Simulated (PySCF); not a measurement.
Species: ZnMe2(dadMe), C6H14N2Zn (singlet state).
Geometry (PBE0-D3(BJ)/def2-SVP, Å), atoms numbered from 1 in this order:
```xyz
23
C6H14N2Zn angstrom
Zn     0.888   -0.006    0.626
C      0.255   -0.046    2.526
H     -0.841    0.053    2.606
H      0.701    0.767    3.125
H      0.533   -0.990    3.029
C      2.472    0.034   -0.598
H      2.182   -0.025   -1.662
H      3.170   -0.798   -0.403
H      3.055    0.964   -0.473
N     -0.562    1.349   -0.392
C     -0.507    2.779   -0.355
C     -1.470    0.741   -1.044
C     -1.479   -0.728   -1.045
N     -0.569   -1.349   -0.408
C     -0.535   -2.779   -0.366
H     -0.566    3.109    0.695
H     -1.308    3.267   -0.938
H      0.474    3.108   -0.733
H     -2.256    1.275   -1.607
H     -2.279   -1.251   -1.599
H     -1.349   -3.257   -0.939
H      0.436   -3.124   -0.754
H     -0.587   -3.104    0.686
```

Computed, not measured: PySCF 2.14.0, PBE0-D3(BJ)/def2-SVP geometry optimisation, gas phase.

(1) Which atoms are bound to Zn1, and at what distances?

(2) List the angles at Zn1.

(3) Describe the arrangement about Zn1 in numbers.

(4) What are the other bond lengths?

(5) Give some angles away from the centre.

(6) What are the rotational constants (commonest isotopes, rigid rotor)?

## Answers

(1) 4 atoms: C2 2.003 Å, C6 2.003 Å, N10 2.231 Å, N14 2.235 Å. The nearest atom not counted as bound is H9, at 2.62 Å (others tie with it).

(2) 
```tsv
angle	degrees	distance of the outer atoms (Å)
C2–Zn1–C6	146.1	3.83
C6–Zn1–N14	104.2	3.35
C2–Zn1–N10	103.9	3.34
C6–Zn1–N10	102.9	3.31
C2–Zn1–N14	102.8	3.31
N10–Zn1–N14	74.3	2.70
```

(3) Angles from 74.3° to 146.1°; τ4 = (360° − α − β)/141° = 0.78 with α and β the two widest (0 for a square, 1 for a tetrahedron).

(4) N10–C11, N14–C15 1.431 Å; N10–C12, C13–N14 1.273 Å; C12–C13 1.469 Å. (A selection.)

(5) Zn1–N10–C11 124.7°, Zn1–N10–C12 114.0°, C11–N10–C12 121.2°, N10–C12–C13 118.9°.

(6) A = 1249, B = 1149, C = 846.4 MHz: an asymmetric top.

Charge 0, singlet. Not checked by PBE0-D3(BJ)/def2-SVP frequencies.

The PBE0-D3(BJ)/def2-SVP geometry optimisation behind this (23 atoms in its input) needed 2.6 min of wall time on 2 threads of Intel Xeon at 2.6 GHz, with a peak memory of 1.4 GiB. The host was shared, so the time is rough.
